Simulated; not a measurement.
Task: These are the eigenvalues of the occupied orbitals of an atom or ion with whole-number occupations (eV). Method: Dirac Kohn-Sham, BLYP, spin-unpolarised, spherical densities, finite nucleus; Fermi nuclear charge, rms radius of each element as measured or else 0.836 A^(1/3) + 0.57 fm; computed with a radial shooting solver on a logarithmic mesh with Libxc functionals.

| orbital | eigenvalue |
|---|---|
| 1s1/2 | -149501.8 |
| 2s1/2 | -29100.32 |
| 2p1/2 | -28215.65 |
| 2p3/2 | -21728.03 |
| 3s1/2 | -7590.681 |
| 3p1/2 | -7173.580 |
| 3p3/2 | -5638.996 |
| 3d3/2 | -4982.975 |
| 3d5/2 | -4692.847 |
| 4s1/2 | -2056.979 |
| 4p1/2 | -1860.551 |
| 4p3/2 | -1440.303 |
| 4d3/2 | -1130.802 |
| 4d5/2 | -1057.098 |
| 4f5/2 | -649.1436 |
| 4f7/2 | -628.4291 |
| 5s1/2 | -491.3590 |
| 5p1/2 | -408.9192 |
| 5p3/2 | -298.1898 |
| 5d3/2 | -177.6976 |
| 5d5/2 | -161.4590 |
| 6s1/2 | -84.9607 |
| 6p1/2 | -59.9493 |
| 6p3/2 | -42.5445 |
| 5f5/2 | -28.7482 |
| 5f7/2 | -26.3345 |
| 7p1/2 | -13.7965 |

Which element is it, and in what charge state? The configuration may be excited. Open shells, if any, fill j = l - 1/2 first.

Result: Z = 102, nobelium, charge +2: No2+ in [Xe] 4f14 5d10 5f14 6s1 6p6 7p1. The list shows which subshells hold electrons but not how many an open one holds; the 1s level, -5494.1 hartree, gives Z - s = 104.8 by -(Z - s)^2/2, which with screening and relativity narrows Z to a few neighbours, and the depths of the outer levels then fix element, charge and occupations together.

Run time: the run behind this took 0.28 s (wall time) on one thread (processor not recorded).
